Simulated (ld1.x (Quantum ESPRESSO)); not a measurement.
# Transferability test, ultrasoft potential for Pd (Z = 46)

```
Element                 : palladium
Generator               : ld1.x (Quantum ESPRESSO) 7.5
Type                    : ultrasoft
Functional              : PBE
Relativity              : scalar-relativistic
Frozen core             : [Ar] 3d10 4s2
Valence charge          : 16
Reference configuration : 4p6 4d9 5s1 5p0
Partial waves           : 5s (bound): rcut 1.85, rcutus 2.55 bohr; 5s channel at 0.65 Ry: rcut 1.85, rcutus 2.55 bohr; 4p (bound): rcut 1.40, rcutus 1.85 bohr; 5p (bound, empty): rcut 1.40, rcutus 1.85 bohr; 4d (bound): rcut 1.30, rcutus 1.75 bohr; 4d channel at 2.95 Ry: rcut 1.30, rcutus 1.75 bohr
Local potential         : all-electron potential smoothed inside 1.30 bohr (lloc = -1)
Core correction         : a·sin(br)/r model core, default radius (core density twice the valence density)
Augmentation charge     : built from norm-conserving waves at rcut, not smoothed further
```

Energies are relative to the spin-unpolarised reference configuration 4p6 4d9 5s1 5p0; without spin polarisation the order of configurations can differ from experiment. Not all tests gave a result: test run stopped at test 5 of 7 (negative rho), 1 before it not solved. Left out of the table: 4p6 4d10 5s0 5p0 (solver errors, printed error -2304 eV). The frozen-core shift is the all-electron ΔE with the core orbitals held at their reference shape minus the fully relaxed ΔE.

Its overlap operator is not positive definite in a basis up to 400 Ry (lowest eigenvalue p -0.32, d -2.68), so the file is unfit for use: the generalised eigenproblem breaks down once the basis is large enough, and its test numbers describe a broken file.

| valence configuration | charge | ΔE all-electron (eV) | error AE − PS (meV) | frozen-core shift (meV) |
| --- | --- | --- | --- | --- |
| 4p6 4d9 5s0 5p0 | +1 | 7.614 | -6.4 | +2.3 |
| 4p6 4d8 5s0 5p0 | +2 | 28.433 | +57 | +4.7 |
| 4p6 4d8 5s1 5p0 | +1 | 12.139 | +57 | +2.0 |

Levels in the configuration 4p6 4d9 5s0 5p0:

```
level  all-electron (eV)  pseudo (eV)
   4p            -62.465      -62.478
   4d            -14.614      -14.627
```

Note: ghost state, extra bound levels that the all-electron valence spectrum of the same l lacks: s at -408.8 eV (p, d not tested). A true bound ghost makes a file unfit for plane-wave use.

Run time: the run behind this took 2.5 s of wall time on one thread (processor not recorded).
